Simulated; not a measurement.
Series: H-ended Si nanodots. Gas-phase values, no solvent. Each species was relaxed from one start; no search for lower structures was made at this level. Strings in code marks are SMILES.

The LUMO from two functionals at the same geometries (PBE-D3(BJ)/def2-SVP), both: PBE-D3(BJ)/def2-SVP and PBE0-D3(BJ)/def2-SVP.

```
species                                                                                                       PBE-D3(BJ)/def2-SVP (eV)  PBE0-D3(BJ)/def2-SVP (eV)
------------------------------------------------------------------------------------------------------------  ------------------------  -------------------------
Si10H16 nanodot `[SiH2]1[SiH]2[SiH2][SiH]3[SiH2][SiH]1[SiH2][SiH]([SiH2]2)[SiH2]3`                                               -1.83                      -1.16
Si14H20 nanodot `[SiH2]1[SiH]2[SiH2][SiH]3[SiH]4[SiH2][SiH]5[SiH2][SiH]([SiH]14)[SiH]([SiH2]2)[SiH]3[SiH2]5`                     -1.91                      -1.25
Si17H36 nanodot                                                                                                                  -2.06                      -1.40
Si26H32 nanodot                                                                                                                  -2.13                      -1.49
```

Over these rows, drawn at random from the members with no instability flagged (it was tested for open shells, ions and some series alone), PBE minus PBE0-D3(BJ): mean -0.66 eV, from -0.67 eV to -0.64 eV.
